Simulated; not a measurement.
All-electron atom: Pu in [Rn] 5f5 6d1 7s2 (not the ground configuration).

All-electron calculation, scalar-relativistic Kohn-Sham, BLYP, spin-unpolarised, spherical densities, point nucleus. Program: a radial shooting solver on a logarithmic mesh with Libxc functionals.

Energy parts (eV):
part                       energy
total                  -804702.94
kinetic                 956948.37
electron-nucleus      -2046489.31
Hartree                 298222.75
exchange-correlation    -13384.75

Orbitals (lengths in bohr, moments of r in powers of bohr):
orbital,occ.,eigenvalue (eV),<r^4>,<r>
1s,2,-122424.5,1.737e-07,0.01320
2s,2,-23081.51,0.00002355,0.05541
2p,6,-19010.62,0.00002199,0.05199
3s,2,-5869.931,0.0008300,0.1431
3p,6,-4746.743,0.001009,0.1479
3d,10,-3809.110,0.0007812,0.1347
4s,2,-1516.320,0.01659,0.3091
4p,6,-1150.049,0.02335,0.3341
4d,10,-794.0722,0.02915,0.3462
4f,14,-420.7845,0.03241,0.3404
5s,2,-341.6890,0.2904,0.6386
5p,6,-227.1504,0.4829,0.7203
5d,10,-109.9134,0.9736,0.8413
5f,5,-4.9052,12.50,1.344
6s,2,-51.8072,6.949,1.403
6p,6,-24.4630,17.91,1.747
6d,1,-2.0379,351.2,3.247
7s,2,-4.2509,491.1,3.941

The highest occupied level is 6d at -2.038 eV. Summed over all electrons, <r^2> = 101.6 bohr^2, which gives a Langevin (diamagnetic) susceptibility term of -80.4 x 10^-6 cm^3/mol. The density falls to 0.001 e/bohr^3 at r = 5.28 bohr.

Run time: the calculation behind this needed 0.16 s of wall time on one thread (processor not recorded).
